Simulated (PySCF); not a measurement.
Zero-point energy (kcal/mol) of eight silicon and germanium compounds: PBE-D3(BJ) beside r2SCAN-D4, computed with PySCF for isolated molecules in the bases named; differences from unrounded values. The eight are the first of their class met in an unordered collection, after screening for sound electronic states; none was chosen by its value. Each level has its own optimised geometry.

```tsv
molecule	basis	r2SCAN-D4	PBE-D3(BJ)	difference
C₄H₉NSi, SMILES C=C=C[Si@@H](C)N	def2-SVP	73.57	___	___
CH5FO3Si, SMILES CO[Si](O)(O)F	def2-SVP	46.36	45.11	-1.25
CH6BClOSi, SMILES COB([SiH3])Cl	def2-SVP	45.47	___	___
ClH6NOSi2, SMILES N([Si@@H](Cl)O)[SiH3]	def2-SVP	41.89	40.69	-1.21
C2H5ClSi2, SMILES ClC1=C[SiH2][SiH2]1	def2-SVP	35.45	34.50	-0.95
Si(F)2(Cl)(Et) (C2H5ClF2Si), SMILES Cl[Si](CC)(F)F	def2-SVP	46.15	___	___
CH5F2NOSi, SMILES CN[Si](F)(O)F	def2-SVP	47.31	46.08	-1.24
C3H7NSi2, SMILES C=C1N=C[SiH2][SiH2]1	def2-SVP	54.48	53.04	-1.44
```

What belongs in the gaps? (An estimate is asked for; the answer gives what the named calculation found.)


- CH6BClOSi, SMILES COB([SiH3])Cl, PBE-D3(BJ): 44.21
- CH6BClOSi, SMILES COB([SiH3])Cl, difference: -1.27
- C₄H₉NSi, SMILES C=C=C[Si@@H](C)N, PBE-D3(BJ): 71.80
- C₄H₉NSi, SMILES C=C=C[Si@@H](C)N, difference: -1.77
- Si(F)2(Cl)(Et) (C2H5ClF2Si), SMILES Cl[Si](CC)(F)F, PBE-D3(BJ): 45.00
- Si(F)2(Cl)(Et) (C2H5ClF2Si), SMILES Cl[Si](CC)(F)F, difference: -1.15

PBE-D3(BJ) lies below r2SCAN-D4 in 8 and above it in 0 of the eight; the mean signed difference is -1.28 and the largest -1.77 kcal/mol.
